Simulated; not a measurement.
Program: an electronic-structure code.

The input (input.yaml):

```yaml
crystal:
  periodic: [false, false, false]
  atoms:
    - { symbol: O, position_ang: [-2.639442, -0.667943, 0.180554] }
    - { symbol: Si, position_ang: [-1.275533, 0.328365, 0.14327] }
    - { symbol: S, position_ang: [-1.191303, 1.250909, -1.805562] }
    - { symbol: C, position_ang: [0.290449, -0.653801, 0.51242] }
    - { symbol: Ge, position_ang: [1.967157, 0.320158, 0.072799] }
    - { symbol: H, position_ang: [-2.603666, -1.359309, 0.865912] }
    - { symbol: H, position_ang: [-1.394491, 1.496677, 1.082016] }
    - { symbol: H, position_ang: [-0.973824, 0.070525, -2.452838] }
    - { symbol: H, position_ang: [0.284951, -1.60229, -0.066362] }
    - { symbol: H, position_ang: [0.318398, -0.925974, 1.590243] }
    - { symbol: H, position_ang: [2.231612, 0.244328, -1.452061] }
    - { symbol: H, position_ang: [1.852079, 1.803998, 0.511272] }
    - { symbol: H, position_ang: [3.153712, -0.340243, 0.833138] }
basis:
  gaussian: { orbitals: def2-SVP }
hamiltonian:
  xc: revpbe
  dispersion: d4
neb:
  order_check: false
  images: 8
  f_tol: 0.05
  max_iterations: 8
  climbing: false
  final_atoms:
    - { symbol: O, position_ang: [-2.42444329, -0.9796692, 0.45213476] }
    - { symbol: Si, position_ang: [-1.21920671, 0.18442325, 0.25671549] }
    - { symbol: S, position_ang: [-1.28148191, 1.11315901, -1.70741073] }
    - { symbol: C, position_ang: [0.40824683, -0.69394395, 0.55160595] }
    - { symbol: Ge, position_ang: [2.00841866, 0.36571444, 0.04412093] }
    - { symbol: H, position_ang: [-3.32238173, -0.65690315, 0.25505394] }
    - { symbol: H, position_ang: [-1.40378716, 1.36099891, 1.17619368] }
    - { symbol: H, position_ang: [-0.95477664, -0.03716236, -2.36316124] }
    - { symbol: H, position_ang: [0.41796675, -1.6438458, -0.02371989] }
    - { symbol: H, position_ang: [0.48219612, -0.96515944, 1.62637274] }
    - { symbol: H, position_ang: [2.20620278, 0.31652779, -1.49243722] }
    - { symbol: H, position_ang: [1.84208192, 1.84014421, 0.49872033] }
  initial_path: idpp
```

Command:

```bash
$ dft run input.yaml --threads 2 --pin off --max-ram 3072MiB --backend cpu --events-out ev --progress --plain --runs-dir out
```

What does the program answer?

The program refused the input.

```
Error: invalid value for `neb.final_atoms`: lists 12 atoms but crystal.atoms has 13 — the final endpoint must contain the same atoms in the same order
```

Run time: the revPBE-D4/def2-SVP path search behind this (13 atoms in its input) lasted 0.03 s of wall time on 2 threads of Arm Neoverse N1. The host was shared with other jobs. The program was a development build.
